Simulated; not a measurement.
Polarisability of neutral californium, [Rn] 5f10 7s2, at imaginary frequency. Calculated with a radial shooting solver on a logarithmic mesh with Libxc functionals: scalar-relativistic Kohn-Sham, PBE, spin-polarised, spherical densities, finite nucleus; open shells are filled with parallel spins first (spin-orbit coupling, left out, can overturn this in heavy ions); Fermi nuclear charge, rms radius 5.84 fm (estimated from 0.836 A^(1/3) + 0.57 fm). Response by self-consistent Sternheimer equations with the Hartree and adiabatic LDA kernel, the relativistic mass of each level held fixed and spin-orbit coupling left out.

| w (hartree) | alpha1(iw) (bohr^3) |
|---|---|
| 0.00266 | 127.1 |
| 0.0143 | 125.8 |
| 0.0360 | 118.9 |
| 0.0697 | 101.5 |
| 0.118 | 75.25 |
| 0.186 | 49.64 |
| 0.280 | 31.00 |
| 0.413 | 19.38 |
| 0.605 | 12.44 |
| 0.892 | 8.102 |
| 1.35 | 5.127 |
| 2.12 | 2.975 |
| 3.59 | 1.477 |
| 6.94 | 0.5547 |
| 17.5 | 0.1221 |

Static values: alpha1 = 127.1 bohr^3 (18.84 angstrom^3; uncoupled 232.7). C6 = 1862, triple-dipole C9 = 166400 atomic units. One-pole (London) frequency 4 C6 / (3 alpha1^2) = 0.154 hartree, against 0.104 for minus the highest occupied eigenvalue. Recommended static value: 122 bohr^3 (Schwerdtfeger and Nagle, 2023 table).

The calculation behind this took 2.1 s of wall time on one thread (processor not recorded).
